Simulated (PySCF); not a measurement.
Species: C4H9Si (doublet state).
Structure used (GFN2-xTB), in Å, numbered top down from 1:
```
atom  x, y, z in Å
C1    -1.5763   -1.0052   -0.1563
C2    -0.8284    0.0966    0.1945
C3    -1.2625    1.3768   -0.0692
C4     0.5084   -0.1030    0.8442
Si5    1.8862   -0.2189   -0.4694
H6    -2.5312   -0.8983   -0.6387
H7    -1.2342   -2.0034    0.0486
H8    -0.6764    2.2351    0.2052
H9    -2.2062    1.5553   -0.5525
H10    0.7197    0.7266    1.5193
H11    0.4974   -1.0145    1.4423
H12    1.6131   -1.3497   -1.3567
H13    1.9226    1.0207   -1.2464
H14    3.1669   -0.4185    0.2129
```

The hyperfine couplings belong to this conformer and change with its torsions.

The species is `[CH2]C(=C)C[SiH3]` [radical].

Method used: UKS B3LYP, pcH-1 on C H Si, non-relativistic, mean-field spin-orbit, GIAO in PySCF. The structure is a single GFN2-xTB conformer in the gas phase; no vibrational or solvent corrections. The geometry wasn't refined by DFT: couplings that depend on bond lengths, twists or pyramidal angles can differ widely from those at the functional's own minimum. Stability of the SCF solution: not tested. ⟨S²⟩ is 0.778 where a pure state has 0.75.

The Mulliken spin populations are largest on C3 (+0.69), C1 (+0.69) and C2 (-0.26). The angles at C3 add up to 360.0°, so it is planar; its axial dipolar tensor and the negative couplings of its protons fit spin in a p orbital normal to that plane.

Q: Find Q in a(H) = Q·ρ(C) for the protons on the planar carbons that carry spin.

A: 
```json
{"H": "H6", "C": "C1", "ρ(C)": "+0.692", "a(H) (G)": "-14.34", "a/ρ (G)": "-20.7"}
{"H": "H7", "C": "C1", "ρ(C)": "+0.692", "a(H) (G)": "-15.04", "a/ρ (G)": "-21.7"}
{"H": "H8", "C": "C3", "ρ(C)": "+0.692", "a(H) (G)": "-15.05", "a/ρ (G)": "-21.7"}
{"H": "H9", "C": "C3", "ρ(C)": "+0.692", "a(H) (G)": "-14.35", "a/ρ (G)": "-20.7"}
```

These protons share one ρ (within 0.01), so their mean ratio, Q = -21.2 G, is no test of linearity.

Couplings in gauss use g_iso = 2.0026.

The PySCF run behind this (14 atoms in its input) took 31 s of wall time on one thread of AMD EPYC 7B13, with a peak memory of 0.86 GiB. The host was shared with other jobs, which can slow a run.
